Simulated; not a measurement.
Molecular dynamics of CH₈BNSi

The input (input.yaml):

```yaml
crystal:
  periodic: [false, false, false]
  atoms:
    - { symbol: B, position_ang: [0.064515, -0.333707, 2.200385] }
    - { symbol: "N", position_ang: [0.594101, -0.41366, 0.927611] }
    - { symbol: Si, position_ang: [0.325006, 0.702565, -0.419124] }
    - { symbol: C, position_ang: [-0.601808, -0.155375, -1.792245] }
    - { symbol: H, position_ang: [0.324886, -1.152662, 2.992388] }
    - { symbol: H, position_ang: [-0.640787, 0.557533, 2.471824] }
    - { symbol: H, position_ang: [1.216171, -1.22007, 0.719556] }
    - { symbol: H, position_ang: [1.60931, 1.139857, -0.906361] }
    - { symbol: H, position_ang: [-0.421009, 1.818766, 0.094673] }
    - { symbol: H, position_ang: [-0.773329, 0.53031, -2.62695] }
    - { symbol: H, position_ang: [-0.044288, -1.013653, -2.177317] }
    - { symbol: H, position_ang: [-1.575968, -0.515104, -1.450439] }
basis:
  gaussian: { orbitals: STO-3G }
hamiltonian:
  xc: cam_b3lyp
md:
  timestep: 0.25
  n_steps: 600
  ensemble: nve
  temperature: 300.0
  initial_velocities: maxwell_boltzmann
  seed: 17614
scf:
  lower_state_search: "off"
```

Launched with:

```bash
$ dft run input.yaml --threads 1 --pin off --max-ram 2048MiB --backend cpu --events-out ev --progress --plain --runs-dir out
```

It starts from a relaxed structure.

Output, in part (step lines, the closing report, with atoms numbered from 0):

```
md step     0: t =     0.00 fs  T =   300.0 K  F+E_penalty+E_count = -11078.52739740 eV  E_kin = 0.387780 eV  conserved = -11078.13961741 eV  (11 SCF iters)
md step     1: t =     0.25 fs  T =   296.9 K  F+E_penalty+E_count = -11078.52342716 eV  E_kin = 0.383822 eV  conserved = -11078.13960469 eV  (12 SCF iters)
md step     2: t =     0.50 fs  T =   288.0 K  F+E_penalty+E_count = -11078.51183164 eV  E_kin = 0.372281 eV  conserved = -11078.13955057 eV  (12 SCF iters)
md step     3: t =     0.75 fs  T =   273.9 K  F+E_penalty+E_count = -11078.49350398 eV  E_kin = 0.354045 eV  conserved = -11078.13945907 eV  (12 SCF iters)
md step     4: t =     1.00 fs  T =   255.8 K  F+E_penalty+E_count = -11078.46992706 eV  E_kin = 0.330589 eV  conserved = -11078.13933837 eV  (12 SCF iters)
md step     5: t =     1.25 fs  T =   235.1 K  F+E_penalty+E_count = -11078.44303979 eV  E_kin = 0.303839 eV  conserved = -11078.13920073 eV  (12 SCF iters)
md step     6: t =     1.50 fs  T =   213.5 K  F+E_penalty+E_count = -11078.41504202 eV  E_kin = 0.275981 eV  conserved = -11078.13906116 eV  (12 SCF iters)
md step     7: t =     1.75 fs  T =   192.8 K  F+E_penalty+E_count = -11078.38815755 eV  E_kin = 0.249222 eV  conserved = -11078.13893584 eV  (12 SCF iters)
[... lines left out ...]
md step   597: t =   149.25 fs  T =   128.3 K  F+E_penalty+E_count = -11078.30497046 eV  E_kin = 0.165902 eV  conserved = -11078.13906833 eV  (12 SCF iters)
md step   598: t =   149.50 fs  T =   130.1 K  F+E_penalty+E_count = -11078.30724243 eV  E_kin = 0.168146 eV  conserved = -11078.13909636 eV  (12 SCF iters)
md step   599: t =   149.75 fs  T =   132.0 K  F+E_penalty+E_count = -11078.30980238 eV  E_kin = 0.170675 eV  conserved = -11078.13912769 eV  (12 SCF iters)
md step   600: t =   150.00 fs  T =   133.8 K  F+E_penalty+E_count = -11078.31216831 eV  E_kin = 0.173011 eV  conserved = -11078.13915758 eV  (12 SCF iters)
Total energy: -11078.31226509 eV, -407.1204665921 hartree
Atom 0 at     0.087305    -0.310231     2.191284 Å, force    -0.461281    -1.022155     2.573682 eV/Å
Atom 1 at     0.577608    -0.428523     0.938982 Å, force    -0.091177     0.869817    -1.532332 eV/Å
Atom 2 at     0.327083     0.711988    -0.402116 Å, force    -0.126241    -1.199639    -0.924300 eV/Å
Atom 3 at    -0.615539    -0.173721    -1.845992 Å, force     1.995587     0.159827     0.949688 eV/Å
Atom 4 at     0.311709    -1.168218     3.002130 Å, force    -0.024561     0.670102    -0.654744 eV/Å
Atom 5 at    -0.581143     0.582444     2.538960 Å, force    -0.003837     0.138006    -0.334297 eV/Å
Atom 6 at     1.194026    -1.217078     0.717034 Å, force     0.306688    -0.635872    -0.077159 eV/Å
Atom 7 at     1.648479     1.122086    -0.764688 Å, force     0.204921     0.117874    -0.403640 eV/Å
Atom 8 at    -0.370808     1.840770     0.115785 Å, force    -0.374033     0.197380     0.051853 eV/Å
Atom 9 at    -0.849520     0.516161    -2.643124 Å, force    -0.416263     0.457405    -0.261738 eV/Å
Atom 10 at    -0.070306    -1.011419    -2.315542 Å, force     0.200674     0.424273     0.419872 eV/Å
Atom 11 at    -1.496935    -0.608949    -1.427039 Å, force    -1.210476    -0.177018     0.193117 eV/Å
Dipole moment:     0.130087     0.005656    -0.554741 e Å
```

The steps, from the saved trajectory:

```csv
time (fs),T (K),potential energy less start (eV),conserved less start (meV/atom)
0,300,0.000,0.00
5,151,0.193,0.02
10,160,0.181,0.02
15,156,0.187,0.04
20,192,0.140,0.03
25,112,0.244,0.05
30,153,0.191,0.04
35,111,0.245,0.05
40,182,0.152,0.04
45,162,0.179,0.04
50,142,0.204,0.04
55,111,0.245,0.04
60,213,0.113,0.04
65,149,0.195,0.04
70,120,0.233,0.04
75,172,0.166,0.03
80,208,0.119,0.02
85,158,0.184,0.02
90,181,0.154,0.02
95,160,0.181,0.03
100,173,0.165,0.03
105,175,0.162,0.04
110,122,0.231,0.04
115,122,0.230,0.05
120,172,0.166,0.05
125,159,0.183,0.05
130,73,0.294,0.05
135,167,0.173,0.05
140,178,0.158,0.05
145,140,0.207,0.04
150,134,0.215,0.04
```

The run went to its last step. The conserved energy stayed within 0.071 meV per atom of its start (net change 0.038 meV per atom), so the integration is sound. Over the second half the temperature averaged 0.50 of the 300 K drawn at the start: a run that starts near a minimum puts about half its kinetic energy into the potential. A run of 0.15 ps of so small a system gives no equilibrium averages. Limits of this set-up: minimal basis.

The same pairs are bonded in the first frame and the last. Pairs count as bonded within 1.25 times the sum of covalent radii (0.12 Å more for H–H).

Last frame:

```xyz
12
Properties=species:S:1:pos:R:3
B 0.087 -0.310 2.191
N 0.578 -0.428 0.939
Si 0.327 0.712 -0.402
C -0.616 -0.174 -1.846
H 0.312 -1.168 3.002
H -0.581 0.582 2.539
H 1.194 -1.217 0.717
H 1.649 1.122 -0.765
H -0.371 1.841 0.116
H -0.850 0.516 -2.643
H -0.070 -1.011 -2.316
H -1.497 -0.609 -1.427
```

The run took 15 min on 1 thread of Arm Neoverse V1, with other jobs on the host, peak memory 0.087 GiB.
